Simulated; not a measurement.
Input:

Input:
```yaml
crystal:
  periodic: [false, false, false]
  atoms:
    - {symbol: In, position_ang: [0.47275112, 0.18782062, -0.75132116]}
    - {symbol: H, position_ang: [-0.47587395, -0.14450447, 0.72771921]}
basis:
  gaussian:
    orbitals: def2-TZVP
hamiltonian:
  xc: b3lyp
  dispersion: d3bj
total_charge: -1
magnetization: {spin_polarized: true, initial_magnetization: 1}
relax: {f_tol: 0.002, max_steps: 150}
```

### Question
Which total energy does the run end on?

### Answer
-190.79762 Eh (B3LYP-D3(BJ)/def2-TZVP). The basis has 56 functions.
